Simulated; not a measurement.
C2H10N2OZr, closed shell: a relaxation.

The input file, in.yaml:

```yaml
crystal:
  periodic: [false, false, false]
  atoms:
    - {symbol: Zr, position_ang: [-0.120248, -0.304864, -0.545607]}
    - {symbol: C, position_ang: [0.224217, 1.463766, 1.058627]}
    - {symbol: O, position_ang: [0.037757, -2.173272, 0.072392]}
    - {symbol: C, position_ang: [0.307490, -1.529593, 1.281706]}
    - {symbol: H, position_ang: [0.293418, 0.060624, 1.282287]}
    - {symbol: N, position_ang: [1.365744, 0.046670, -1.916076]}
    - {symbol: N, position_ang: [-2.058512, 0.012346, -1.139872]}
    - {symbol: H, position_ang: [0.472500, 1.574112, 2.117053]}
    - {symbol: H, position_ang: [-0.740970, 1.958873, 0.909693]}
    - {symbol: H, position_ang: [1.001854, 1.991807, 0.497107]}
    - {symbol: H, position_ang: [-0.440951, -1.722603, 2.057605]}
    - {symbol: H, position_ang: [1.321138, -1.707175, 1.656366]}
    - {symbol: H, position_ang: [1.410900, 0.770540, -2.621008]}
    - {symbol: H, position_ang: [2.165204, -0.560606, -2.042919]}
    - {symbol: H, position_ang: [-2.823197, -0.609166, -0.909346]}
    - {symbol: H, position_ang: [-2.416344, 0.728539, -1.758009]}
basis:
  gaussian: {orbitals: def2-SVP}
hamiltonian: {xc: {name: BLYP}, dispersion: d4}
relax: {f_tol: 0.03, max_steps: 60, escape_saddle: false}
```

Run by:

```bash
dft run in.yaml --threads 2 --pin off --events-out ev --progress --plain --max-ram 32768MiB --backend cpu
```

Output of the program:

```
Functional definition: BLYP
  name "BLYP"
  cite "Becke, Phys. Rev. A 38, 3098 (1988) doi:10.1103/PhysRevA.38.3098"
  cite "Lee, Yang & Parr, Phys. Rev. B 37, 785 (1988) doi:10.1103/PhysRevB.37.785"
  parameter beta = 0.0042
  parameter a = 0.04918
  parameter b = 0.132
  parameter c = 0.2533
  parameter d = 0.349
  exchange = b88_x(beta = beta)
  correlation = lyp_c(a = a, b = b, c = c, d = d)
1661 factors; their error is unknown
mean field evaluation 1: about -8505.6228 eV, gradient 1.2e2 eV
mean field evaluation 2: about -8318.7145 eV, gradient 2.9e2 eV
mean field evaluation 4: about -8533.6041 eV, gradient 4.2e1 eV
mean field evaluation 8: about -8537.1559 eV, gradient 6.0e-1 eV
mean field evaluation 16: about -8537.0994 eV, gradient 1.7e-3 eV
mean field -8537.09935639 eV, -313.7326146935 hartree, gradient 1.4e-5 eV, S^2 0.000000; 0 other end points of the search recorded, 0 dependent functions left out
the calculation of the forces begins
reference -8537.09988517 eV, -313.7326341259 hartree; 28, 28 occupied and 123, 123 virtual orbitals, 1661 factors
relax step   1: F+E_penalty+E_count = -8537.84352734 eV  Δ(F+E_penalty+E_count) = +0.000e0 eV  max|allowed force component| = 8.036e-1 eV/Å  Δτ_max = 0.0000 Å  (34 SCF iters, accepted)
relax step   2: F+E_penalty+E_count = -8537.92453027 eV  Δ(F+E_penalty+E_count) = -8.100e-2 eV  max|allowed force component| = 3.519e-1 eV/Å  Δτ_max = 0.1111 Å  (33 SCF iters, accepted)
relax step   3: F+E_penalty+E_count = -8537.94010645 eV  Δ(F+E_penalty+E_count) = -1.558e-2 eV  max|allowed force component| = 1.517e-1 eV/Å  Δτ_max = 0.0431 Å  (35 SCF iters, accepted)
relax step   4: F+E_penalty+E_count = -8537.94383780 eV  Δ(F+E_penalty+E_count) = -3.731e-3 eV  max|allowed force component| = 2.189e-1 eV/Å  Δτ_max = 0.0250 Å  (33 SCF iters, accepted)
relax step   5: F+E_penalty+E_count = -8537.95809876 eV  Δ(F+E_penalty+E_count) = -1.426e-2 eV  max|allowed force component| = 4.721e-1 eV/Å  Δτ_max = 0.0576 Å  (32 SCF iters, accepted)
relax step   6: F+E_penalty+E_count = -8538.00101999 eV  Δ(F+E_penalty+E_count) = -4.292e-2 eV  max|allowed force component| = 7.965e-1 eV/Å  Δτ_max = 0.0689 Å  (32 SCF iters, accepted)
relax step   7: F+E_penalty+E_count = -8538.10110579 eV  Δ(F+E_penalty+E_count) = -1.001e-1 eV  max|allowed force component| = 9.778e-1 eV/Å  Δτ_max = 0.1123 Å  (32 SCF iters, accepted)
relax step   8: F+E_penalty+E_count = -8538.22711187 eV  Δ(F+E_penalty+E_count) = -1.260e-1 eV  max|allowed force component| = 9.212e-1 eV/Å  Δτ_max = 0.1251 Å  (32 SCF iters, accepted)
relax step   9: F+E_penalty+E_count = -8538.33313428 eV  Δ(F+E_penalty+E_count) = -1.060e-1 eV  max|allowed force component| = 1.570e0 eV/Å  Δτ_max = 0.1948 Å  (34 SCF iters, accepted)
relax step  10: F+E_penalty+E_count = -8538.40391865 eV  Δ(F+E_penalty+E_count) = -7.078e-2 eV  max|allowed force component| = 3.744e-1 eV/Å  Δτ_max = 0.1999 Å  (38 SCF iters, accepted)
relax step  11: F+E_penalty+E_count = -8538.43177056 eV  Δ(F+E_penalty+E_count) = -2.785e-2 eV  max|allowed force component| = 5.505e-1 eV/Å  Δτ_max = 0.1359 Å  (32 SCF iters, accepted)
relax step  12: F+E_penalty+E_count = -8538.44573511 eV  Δ(F+E_penalty+E_count) = -1.396e-2 eV  max|allowed force component| = 1.841e-1 eV/Å  Δτ_max = 0.1999 Å  (33 SCF iters, accepted)
relax step  13: F+E_penalty+E_count = -8538.45712621 eV  Δ(F+E_penalty+E_count) = -1.139e-2 eV  max|allowed force component| = 2.132e-1 eV/Å  Δτ_max = 0.1034 Å  (32 SCF iters, accepted)
relax step  14: F+E_penalty+E_count = -8538.46049815 eV  Δ(F+E_penalty+E_count) = -3.372e-3 eV  max|allowed force component| = 1.209e-1 eV/Å  Δτ_max = 0.0723 Å  (31 SCF iters, accepted)
relax step  15: F+E_penalty+E_count = -8538.46276817 eV  Δ(F+E_penalty+E_count) = -2.270e-3 eV  max|allowed force component| = 9.158e-2 eV/Å  Δτ_max = 0.1053 Å  (33 SCF iters, accepted)
relax step  16: F+E_penalty+E_count = -8538.46537367 eV  Δ(F+E_penalty+E_count) = -2.605e-3 eV  max|allowed force component| = 1.253e-1 eV/Å  Δτ_max = 0.0567 Å  (33 SCF iters, accepted)
relax step  17: F+E_penalty+E_count = -8538.46529557 eV  Δ(F+E_penalty+E_count) = +7.810e-5 eV  max|allowed force component| = 6.697e-2 eV/Å  Δτ_max = 0.0089 Å  (33 SCF iters, rejected (line search))
relax step  18: F+E_penalty+E_count = -8538.46589365 eV  Δ(F+E_penalty+E_count) = -5.200e-4 eV  max|allowed force component| = 1.719e-2 eV/Å  Δτ_max = 0.0043 Å  (33 SCF iters, accepted)
Total energy: -8538.46640778 eV, -313.7828529054 hartree
Atom 0 at    -0.094793    -0.607699    -0.588025 Å, force    -0.001672     0.017189    -0.010538 eV/Å
Atom 1 at     0.132350     1.809092     0.993147 Å, force    -0.004761    -0.003982    -0.002691 eV/Å
Atom 2 at     0.025026    -2.514593    -0.225811 Å, force     0.000868    -0.008679     0.007719 eV/Å
Atom 3 at     0.282678    -1.978684     1.110047 Å, force     0.002121    -0.001296    -0.009835 eV/Å
Atom 4 at    -0.000172     0.771524     1.389289 Å, force    -0.001521    -0.000404    -0.004434 eV/Å
Atom 5 at     1.544626     0.056693    -1.687385 Å, force     0.003428    -0.012469     0.004722 eV/Å
Atom 6 at    -2.062133    -0.014995    -0.896252 Å, force     0.002554    -0.011220     0.005291 eV/Å
Atom 7 at     0.796088     2.323784     1.712560 Å, force    -0.000781    -0.000735     0.000986 eV/Å
Atom 8 at    -0.847114     2.313553     0.932611 Å, force     0.000410     0.006831     0.003189 eV/Å
Atom 9 at     0.649185     1.824581     0.012009 Å, force    -0.002447    -0.001599     0.000679 eV/Å
Atom 10 at    -0.495440    -2.290189     1.838581 Å, force    -0.000973     0.002012     0.002920 eV/Å
Atom 11 at     1.297178    -2.246706     1.474014 Å, force     0.001453     0.001106     0.002669 eV/Å
Atom 12 at     1.714303     0.913293    -2.229789 Å, force    -0.000530     0.002087     0.003704 eV/Å
Atom 13 at     2.368051    -0.547846    -1.820402 Å, force    -0.001069     0.002957    -0.005601 eV/Å
Atom 14 at    -2.846896    -0.661313    -0.732504 Å, force    -0.001043     0.004543    -0.003504 eV/Å
Atom 15 at    -2.462938     0.849503    -1.282092 Å, force     0.003964     0.003659     0.004724 eV/Å
Dipole moment:    -0.039476     0.824142    -0.138436 e Å

[the SCF lines of later steps are left out]
```

Time: 100 s of wall clock on 2 CPU threads; the host was shared. Peak host memory: 0.86 GiB.
